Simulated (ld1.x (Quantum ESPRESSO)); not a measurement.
## What the settings do to the TM semilocal potential of americium (Am)

Base potential:

Am, norm-conserving Troullier–Martins (semilocal form), made with ld1.x (Quantum ESPRESSO) 7.5 (PBE, scalar-relativistic). Core [Xe] 4f14 5d10 6s2, reference 5f6.5 6p6 6d0.5 7s2 7p0. Waves: 7s (bound): rc 3.00 bohr; 6d (bound): rc 3.80 bohr; 5f (bound): rc 1.15 bohr; 6p (bound): rc 2.00 bohr. Local part: the p channel. Core correction: a·sin(br)/r model core inside 0.60 bohr.

Cutoffs, loose and tight: the cutoffs (Ry, on a coarse ladder) from which the occupation-weighted sum of valence levels, in a spherical-Bessel basis at the reference potential, stays within 10 and 1 mRy of its value at 400 Ry. They do not see the model core or the augmentation charge, which bear on the density cutoff. Test errors are all-electron minus pseudo excitation energies from the reference, over the configurations 5f7 6p6 6d0 7s2 7p0; 5f7 6p6 6d0 7s1 7p0; 5f7 6p6 6d0 7s0 7p0; 5f7 6p6 6d0 7s1 7p1; 5f7 6p6 6d0 7s1.5 7p0; 5f7 6p6 6d0.5 7s1.5 7p0; 5f7 6p6 6d1 7s0 7p0. A dash means not determined; rows that change the core or the reference have their own tests. The largest error is taken over the tests solved by every variant that gives reliable tests at all: 5f7 6p6 6d0 7s0 7p0; 5f7 6p6 6d0 7s1 7p0; 5f7 6p6 6d0 7s1.5 7p0; 5f7 6p6 6d0 7s2 7p0; 5f7 6p6 6d1 7s0 7p0.

In the semilocal form every listed channel keeps its own potential, so the choice of the local channel does not act on these tests. It acts once the file is put into the separable form.

A semilocal file is local in each channel, so a ghost entry of none says nothing of the separable form that plane-wave codes build from it.

| change | outcome | cutoff, loose | cutoff, tight | bound ghosts | largest test error (meV) |
| --- | --- | --- | --- | --- | --- |
| base | generated | 160 Ry | 180 Ry | none | -162 |
| core correction a·sin(br)/r model core inside 0.96 bohr | generated | 160 Ry | 180 Ry | none | -161 |
| wave 5f (bound): rc 1.15 bohr becomes 5f (bound): rc 1.18 bohr | generated | 160 Ry | 180 Ry | none | -162 |
| wave 6d (bound): rc 3.80 bohr becomes 6d (bound): rc 2.48 bohr | generated | 160 Ry | 180 Ry | none | -161 |
| form changed from semilocal to separable (Kleinman–Bylander), still TM; local potential the s channel | generated | 160 Ry | 180 Ry | none | -244 |
| wave 6p (bound): rc 2.00 bohr becomes 6p (bound): rc 1.78 bohr | generated | 160 Ry | 180 Ry | none | -165 |
| wave 6d (bound): rc 3.80 bohr becomes 6d (bound): rc 2.60 bohr | generated | 160 Ry | 180 Ry | none | -161 |

(1) What comes out with this change to the base: wave 7s (bound): rc 3.00 bohr becomes 7s (bound): rc 2.32 bohr?

(2) What comes out with this change to the base: core [Rn], valence charge 9; reference 5f7 6d0 7s1.5 7p0; waves now 7p (bound): rc 4.15 bohr; 6d (bound): rc 4.05 bohr; 5f (bound): rc 1.05 bohr; 7s (bound): rc 2.70 bohr; local potential the s channel; core correction none?

(3) What comes out with this change to the base: all radii but the core radius scaled by about 1.33 (s 3.98, p 2.66, d 5.06, f 1.52 bohr)?

Answers

(1) outcome: generated; cutoff, loose: 160 Ry; cutoff, tight: 180 Ry; bound ghosts: none; largest test error (meV): -58.

(2) outcome: generated; cutoff, loose: 180 Ry; cutoff, tight: 200 Ry; bound ghosts: none; largest test error (meV): -244.

(3) outcome: generated; cutoff, loose: 120 Ry; cutoff, tight: 140 Ry; bound ghosts: none; largest test error (meV): -137.

Cost: 10 timed runs behind this took 2.8 to 5 s of wall time each (median 3.1 s), on one thread (processor not recorded).
